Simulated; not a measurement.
Geometry (Å), basis aug-cc-pV(D+d)Z:
```xyz
8

C     -2.41258    -0.01889    -0.05731
C     -0.93801     0.30083    -0.04676
C     -0.05227    -0.70089     0.05440
Cl     1.73554     0.08710     0.03539
H     -2.90761     0.31745    -0.98010
H     -2.95042     0.45692     0.77578
H     -2.55400    -1.09977     0.02509
H     -0.67504     1.35831    -0.12435
```

Output of a run of the program:

```
WARN dft: RAYON_NUM_THREADS=4 ignored (pool sized by the plan → 4); use --threads N
Functional definition: HF
integrals: 0.33 GiB planned
1352 factors; integrals over basis functions are off by at most 9.3e-4 eV
mean field: 0.60 GiB planned
mean field evaluation 1: about -15655.2899 eV, gradient 2.2e1 eV
mean field evaluation 2: about -15655.3005 eV, gradient 2.2e1 eV
mean field evaluation 4: about -15657.0258 eV, gradient 3.6e0 eV
mean field evaluation 8: about -15657.0725 eV, gradient 2.4e-1 eV
mean field evaluation 16: about -15655.2894 eV, gradient 2.2e1 eV
mean field -15657.07282505 eV, -575.3868135754 hartree, gradient 2.3e-6 eV, S^2 0.000000; 0 other end points of the search recorded, 0 dependent functions left out
8 core orbitals not correlated
reference -15657.07282505 eV, -575.3868135754 hartree; 12, 12 occupied and 117, 117 virtual orbitals, 1352 factors
densities: 1.74 GiB planned
second order -15.94180260 eV of doubles, -0.00000000 eV of singles
coupled cluster: 0.94 GiB planned
cycle   1  -16.57904774 eV  change   -6.4e-1 eV  update   1.0e-1
cycle   2  -17.02513897 eV  change   -4.5e-1 eV  update   3.2e-2
cycle   3  -17.13728283 eV  change   -1.1e-1 eV  update   1.9e-2
cycle   4  -17.13422365 eV  change    3.1e-3 eV  update   6.3e-3
cycle   5  -17.13243166 eV  change    1.8e-3 eV  update   3.9e-3
cycle   6  -17.13285686 eV  change   -4.3e-4 eV  update   1.7e-3
cycle   7  -17.13276661 eV  change    9.0e-5 eV  update   8.0e-4
cycle   8  -17.13273590 eV  change    3.1e-5 eV  update   3.3e-4
cycle   9  -17.13275875 eV  change   -2.3e-5 eV  update   1.4e-4
cycle  10  -17.13275409 eV  change    4.7e-6 eV  update   6.0e-5
cycle  11  -17.13271706 eV  change    3.7e-5 eV  update   2.9e-5
cycle  12  -17.13272845 eV  change   -1.1e-5 eV  update   1.4e-5
cycle  13  -17.13273507 eV  change   -6.6e-6 eV  update   5.5e-6
perturbative correction -0.71568306 eV, -0.0263008675 hartree
the calculation of the forces begins
Total energy: -15674.92124318 eV, -576.0427308437 hartree
Atom 0 at    -2.412580    -0.018890    -0.057312 Å, force    -0.094629     0.029991    -0.004689 eV/Å
Atom 1 at    -0.938011     0.300833    -0.046761 Å, force    -0.766398     0.923901    -0.092068 eV/Å
Atom 2 at    -0.052269    -0.700892     0.054398 Å, force     1.081696    -1.299108     0.129557 eV/Å
Atom 3 at     1.735543     0.087104     0.035389 Å, force     0.019526     0.028675    -0.001802 eV/Å
Atom 4 at    -2.907613     0.317454    -0.980096 Å, force    -0.158932     0.126589    -0.365492 eV/Å
Atom 5 at    -2.950417     0.456923     0.775784 Å, force    -0.175955     0.182055     0.332813 eV/Å
Atom 6 at    -2.553997    -1.099766     0.025094 Å, force    -0.065548    -0.481928     0.036682 eV/Å
Atom 7 at    -0.675040     1.358308    -0.124346 Å, force     0.160241     0.489824    -0.035000 eV/Å
Dipole moment:    -0.516202     0.465411    -0.049551 e Å
```

Q: Write an input that produces this run.

A: One answer among several that fit: 
```yaml
crystal:
  periodic: [false, false, false]
  atoms:
    - {symbol: C, position_ang: [-2.41258030, -0.01888964, -0.05731211]}
    - {symbol: C, position_ang: [-0.93801091, 0.30083308, -0.04676144]}
    - {symbol: C, position_ang: [-0.05226916, -0.70089223, 0.05439762]}
    - {symbol: Cl, position_ang: [1.73554293, 0.08710432, 0.03538939]}
    - {symbol: H, position_ang: [-2.90761299, 0.31745366, -0.98009618]}
    - {symbol: H, position_ang: [-2.95041684, 0.45692304, 0.77578377]}
    - {symbol: H, position_ang: [-2.55399749, -1.09976569, 0.02509439]}
    - {symbol: H, position_ang: [-0.67504020, 1.35830825, -0.12434605]}
basis:
  gaussian:
    orbitals: aug-cc-pV_D+d_Z.json
total_charge: -1
magnetization: {spin_polarized: false}
correlation: {method: ccsd_t, electrons: outside_noble_gas}
output: {forces: true}
``` A basis named .json is the Basis Set Exchange file of that set.

Keys are those of the program.
